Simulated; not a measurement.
Species: Pa I. Configuration: [Rn] 5f1 6d0.5 7s2 7p1.5 (fractional occupations, a model configuration). All-electron calculation, scalar-relativistic Kohn-Sham, SCAN, spin-unpolarised, spherical densities, finite nucleus; meta-GGA in the generalised Kohn-Sham scheme; Fermi nuclear charge, rms radius 5.6995 fm. Program: a radial shooting solver on a logarithmic mesh with Libxc functionals.

Unscreened Slater integrals over Kohn-Sham orbitals (eV).

\begin{tabular}{lr}
integral & value \\ \hline
F0(7p,7p) & 4.7331 \\
F2(7p,7p) & 2.5775 \\
F0(7p,6d) & 5.6901 \\
F2(7p,6d) & 2.1264 \\
G1(7p,6d) & 1.2847 \\
G3(7p,6d) & 0.95364 \\
F0(7p,7s) & 5.3689 \\
G1(7p,7s) & 2.9366 \\
F0(7p,5f) & 6.0918 \\
F2(7p,5f) & 1.0959 \\
G2(7p,5f) & 0.28221 \\
G4(7p,5f) & 0.25340 \\
F0(6d,6d) & 8.7659 \\
F2(6d,6d) & 4.5927 \\
F4(6d,6d) & 3.0461 \\
F0(6d,7s) & 7.3054 \\
G2(6d,7s) & 2.6465 \\
F0(6d,5f) & 10.729 \\
F2(6d,5f) & 3.8174 \\
F4(6d,5f) & 2.1117 \\
G1(6d,5f) & 2.4886 \\
G3(6d,5f) & 1.8220 \\
G5(6d,5f) & 1.3621 \\
F0(7s,7s) & 6.5438 \\
F0(7s,5f) & 8.2135 \\
G3(7s,5f) & 0.61169 \\
F0(5f,5f) & 17.139 \\
F2(5f,5f) & 8.4534 \\
F4(5f,5f) & 5.4751 \\
F6(5f,5f) & 4.0007 \\
\end{tabular}

Derived for the open shells (J is the average intra-shell exchange parameter used in DFT+U). 5f: F4/F2 = 0.648, F6/F2 = 0.473, J = (286 F2 + 195 F4 + 250 F6)/6435 = 0.6970 eV. 6d: Racah B = F2/49 - 5 F4/441 = 0.05919 eV, C = 35 F4/441 = 0.2418 eV, C/B = 4.08, F4/F2 = 0.663, J = (F2 + F4)/14 = 0.5456 eV. 7p: J = F2/5 = 0.5155 eV.

Time and hardware: the calculation behind this took 0.28 s of wall time on one thread (processor not recorded).
